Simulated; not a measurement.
Consider the cleavage of the Si–B bond: `C[SiH2]B(C)C` + `C[SeH]` → `C[SiH2][Se]C` + `CBC`.

Calculated with an electronic-structure code (gas phase, PBE0-D4/def2-TZVP geometries, no zero-point term in ΔE). CCSD(T)/CBS adds triple-zeta CCSD(T) − MP2 to the extrapolated MP2 energy (def2 sets, frozen cores). Functionals use def2-TZVPP. For Se outer-core shells are correlated without core-valence functions, which leaves a few kJ/mol of doubt a bond. Scalar relativity is left out up to krypton. One conformer a species, not always the lowest.

`C[SiH2]B(C)C`:

Z-matrix (Å, degrees):
```
C
Si 1 1.880
H 1 1.093 2 110.7
H 1 1.092 2 111.5 3 120.2
H 1 1.093 2 110.8 3 -119.6
B 2 2.030 1 115.1 3 58.1
H 2 1.498 1 109.0 3 -62.7
H 2 1.496 1 109.3 3 -177.7
C 6 1.562 2 120.9 1 -13.7
C 6 1.562 2 118.9 1 167.3
H 9 1.094 6 114.6 2 161.9
H 9 1.103 6 104.8 2 -82.0
H 9 1.093 6 115.1 2 33.3
H 10 1.094 6 114.1 2 153.6
H 10 1.092 6 115.8 2 24.7
H 10 1.103 6 104.4 2 -91.2
```

`C[SeH]`:

```xyz
6

C    -0.091    0.504   -0.189
Se    0.949   -1.123    0.074
H    -1.008    0.288   -0.733
H     0.534    1.166   -0.786
H    -0.308    0.978    0.765
H    -0.075   -1.813    0.869
```

`C[SiH2][Se]C`:

```xyz
12

C     1.141    1.228   -0.639
Si    0.871    0.218    0.909
Se    0.036   -1.853    0.482
C    -1.691   -1.270   -0.232
H     0.202    1.381   -1.176
H     1.547    2.211   -0.384
H     1.841    0.725   -1.309
H    -0.064    0.941    1.816
H     2.153   -0.028    1.619
H    -1.558   -0.734   -1.170
H    -2.207   -0.647    0.496
H    -2.272   -2.173   -0.412
```

`CBC`:

```xyz
10

C    -1.166   -0.501   -0.546
B     0.296    0.033   -0.487
C     0.994    0.480    0.832
H    -1.077   -1.595   -0.639
H    -1.713   -0.184   -1.438
H    -1.766   -0.307    0.346
H     0.919    0.105   -1.515
H     2.058    0.234    0.872
H     0.501    0.152    1.750
H     0.954    1.582    0.825
```

| level | ΔE (kJ/mol) |
| --- | --- |
| r2SCAN | -85.4 |
| HF/def2-TZVPP | -94.4 |

What does CCSD(T)/CBS give? (Best estimate.)

Computed: -88.6 kJ/mol. The listed levels differ from it by 3.2, -5.8 kJ/mol.

Largest T1 diagnostic among the species: 0.011.

From PBE to PBE0 (25 % exact exchange), in def2-TZVPP and without D4, ΔE moves by −4.3 kJ/mol.

CCSD(T)/CBS has its own doubt, a few kJ/mol and more with outer-core shells, so smaller differences from it don't rank the levels.

Wall-clock times of runs on species here (6 to 16 atoms): PBE0-D4/def2-TZVPP single point (4 runs), 1.5 to 3.5 s each; PBE0-D4/def2-TZVP relaxation (4 runs), 9.5 to 95 s each; CCSD(T)/def2-TZVPP single point (4 runs), 17 s to 16 min each; PBE0-D4/def2-TZVP vibrational analysis (3 runs), 43 s to 2.3 min each. They ran on 2 to 4 threads of Arm Neoverse V2 (where recorded). Some hosts were shared with other jobs. The program was a development build.
